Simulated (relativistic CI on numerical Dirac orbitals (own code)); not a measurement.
**Energy levels of U³⁴⁺**

Computed by Dirac-Coulomb-Breit CI, separate exchange-only KLI orbitals for each configuration, QED by a radiative potential, unscaled Slater integrals (own radial code, finite nucleus).

Configurations in the expansion (outside the closed core [Ar] 3d10): 4s²4p⁶4d¹⁰4f¹², 4s²4p⁶4d¹⁰4f¹¹5s, 4s²4p⁶4d⁹4f¹³, 4s²4p⁶4d¹⁰4f¹⁰5s², 4s²4p⁶4d¹⁰4f¹¹5p, 4s²4p⁶4d⁸4f¹⁴, 4s²4p⁶4d¹⁰4f¹⁰5s5p, 4s²4p⁵4d¹⁰4f¹³, 4s²4p⁶4d¹⁰4f¹¹5d, 4s²4p⁶4d¹⁰4f¹⁰5p², 4s²4p⁶4d¹⁰4f¹⁰5s5d, 4s²4p⁶4d⁹4f¹²5s, 4s²4p⁶4d⁹4f¹¹5s², 4s²4p⁶4d¹⁰4f¹¹5f, 4s4p⁶4d¹⁰4f¹³, 4s²4p⁴4d¹⁰4f¹⁴, 4s²4p⁶4d⁹4f¹²5p, 4s²4p⁶4d⁸4f¹³5s, 4s²4p⁶4d¹⁰4f¹¹6s, 4s²4p⁶4d¹⁰4f¹¹5g, 4s²4p⁶4d¹⁰4f¹¹6p, 4s²4p⁵4d⁹4f¹⁴, 4s²4p⁶4d¹⁰4f¹¹6d, 4s²4p⁶4d⁸4f¹³5d, 4s²4p⁵4d¹⁰4f¹²5s, 4s²4p⁶4d¹⁰4f¹¹7s, 4p⁶4d¹⁰4f¹⁴, 4s4p⁶4d⁹4f¹⁴, 4s²4p⁴4d¹⁰4f¹³5s, 4s4p⁶4d¹⁰4f¹²5s, 4s4p⁵4d¹⁰4f¹⁴, 4s4p⁵4d¹⁰4f¹³5s, 4s4p⁶4d¹⁰4f¹²6s. Levels of other configurations are missing.

The lowest level is 4s²4p⁶4d¹⁰4f¹² ³H6, with 96 % of that term; Hund's rules for 4s²4p⁶4d¹⁰4f¹² give ³H with J = 6, in agreement.

| No. | Configuration | Term | J | E (eV) | % | Next component (%) | jj configuration (%) |
| --- | --- | --- | --- | --- | --- | --- | --- |
| 1 | 4s²4p⁶4d¹⁰4f¹² | ³H | 6 | 0.000 | 96 | 4 ¹I | 4f7/2^6 (97) |
| 2 | 4s²4p⁶4d¹⁰4f¹² | ³F | 4 | 1.557 | 60 | 36 ¹G | 4f7/2^6 (100) |
| 3 | 4s²4p⁶4d¹⁰4f¹² | ¹D | 2 | 6.963 | 52 | 27 ³F | 4f7/2^6 (95) |
| 4 | 4s²4p⁶4d¹⁰4f¹² | ³H | 5 | 10.994 | 100 |  | 4f5/2^5 4f7/2^7 (100) |
| 5 | 4s²4p⁶4d¹⁰4f¹² | ³F | 4 | 12.794 | 36 | 35 ¹G | 4f5/2^5 4f7/2^7 (99) |
| 6 | 4s²4p⁶4d¹⁰4f¹² | ³F | 3 | 13.308 | 100 |  | 4f5/2^5 4f7/2^7 (100) |
| 7 | 4s²4p⁶4d¹⁰4f¹² | ³P | 0 | 15.664 | 69 | 31 ¹S | 4f7/2^6 (93) |
| 8 | 4s²4p⁶4d¹⁰4f¹² | ³P | 2 | 18.288 | 57 | 43 ³F | 4f5/2^5 4f7/2^7 (88) |
| 9 | 4s²4p⁶4d¹⁰4f¹² | ¹I | 6 | 20.125 | 96 | 4 ³H | 4f5/2^5 4f7/2^7 (97) |
| 10 | 4s²4p⁶4d¹⁰4f¹² | ³P | 1 | 21.789 | 100 |  | 4f5/2^5 4f7/2^7 (100) |
| 11 | 4s²4p⁶4d¹⁰4f¹² | ³H | 4 | 23.483 | 66 | 29 ¹G | 4f5/2^4 4f7/2^8 (99) |
| 12 | 4s²4p⁶4d¹⁰4f¹² | ¹D | 2 | 28.709 | 48 | 30 ³F | 4f5/2^4 4f7/2^8 (92) |
| 13 | 4s²4p⁶4d¹⁰4f¹² | ¹S | 0 | 40.912 | 69 | 31 ³P | 4f5/2^4 4f7/2^8 (93) |
| 14 | 4s²4p⁶4d¹⁰4f¹¹5s | ⁵I° | 8 | 186.311 | 85 | 14 ³K° | 4f7/2^5 5s (92) |
| 15 | 4s²4p⁶4d¹⁰4f¹¹5s | ³I° | 7 | 188.435 | 56 | 27 ⁵I° | 4f7/2^5 5s (92) |
| 16 | 4s²4p⁶4d¹⁰4f¹¹5s | ³G° | 5 | 191.106 | 43 | 40 ⁵F° | 4f7/2^5 5s (98) |
| 17 | 4s²4p⁶4d¹⁰4f¹¹5s | ³G° | 4 | 192.238 | 24 | 22 ³F° | 4f7/2^5 5s (97) |
| 18 | 4s²4p⁶4d¹⁰4f¹¹5s | ³H° | 6 | 192.500 | 51 | 35 ⁵G° | 4f7/2^5 5s (91) |
| 19 | 4s²4p⁶4d¹⁰4f¹¹5s | ³H° | 5 | 193.689 | 28 | 27 ¹H° | 4f7/2^5 5s (89) |
| 20 | 4s²4p⁶4d¹⁰4f¹¹5s | ³P° | 2 | 193.898 | 39 | 23 ⁵S° | 4f7/2^5 5s (96) |
| 21 | 4s²4p⁶4d¹⁰4f¹¹5s | ³D° | 1 | 194.558 | 39 | 22 ¹P° | 4f7/2^5 5s (98) |
| 22 | 4s²4p⁶4d¹⁰4f¹¹5s | ⁵I° | 7 | 197.610 | 67 | 28 ³I° | 4f5/2^5 4f7/2^6 5s (95) |
| 23 | 4s²4p⁶4d¹⁰4f¹¹5s | ⁵I° | 6 | 198.310 | 55 | 37 ³I° | 4f5/2^5 4f7/2^6 5s (94) |
| 24 | 4s²4p⁶4d¹⁰4f¹¹5s | ³D° | 3 | 198.566 | 57 | 20 ⁵F° | 4f7/2^5 5s (85) |
| 25 | 4s²4p⁶4d¹⁰4f¹¹5s | ³D° | 2 | 199.255 | 31 | 28 ¹D° | 4f7/2^5 5s (83) |
| 26 | 4s²4p⁶4d¹⁰4f¹¹5s | ³F° | 4 | 200.778 | 33 | 33 ⁵F° | 4f7/2^5 5s (70) |
| 27 | 4s²4p⁶4d¹⁰4f¹¹5s | ⁵F° | 5 | 201.660 | 35 | 20 ³H° | 4f5/2^5 4f7/2^6 5s (95) |
| 28 | 4s²4p⁶4d¹⁰4f¹¹5s | ³H° | 4 | 201.711 | 28 | 24 ⁵I° | 4f5/2^5 4f7/2^6 5s (85) |
| 29 | 4s²4p⁶4d¹⁰4f¹¹5s | ³F° | 3 | 201.851 | 27 | 20 ¹F° | 4f7/2^5 5s (82) |
| 30 | 4s²4p⁶4d¹⁰4f¹¹5s | ⁵G° | 6 | 202.598 | 44 | 25 ³I° | 4f5/2^5 4f7/2^6 5s (93) |

Energies count from the lowest computed level; ° marks odd parity. Filled j subshells are mostly left out of the jj labels.

The mean weight of the leading LS term, summed over parents, in these 30 levels is 56 %, and that of the leading jj configuration (from the same eigenvectors) 93 %, so the LS labels are nominal.

At this charge energies of transitions that change n are usually good to better than 1 %, and those within a shell (Δn = 0) to a few per cent. Terms inside the open d or f shell come out too wide with unscaled integrals, by 10 to 20 % near the neutral atom and by less at high charge.

LS names give the leading component of a level, which can be under half, so a name can repeat, a term be missing and a line seem to break the LS rules.

Time and hardware: the run behind this took 14 s of wall time on one thread (processor not recorded).
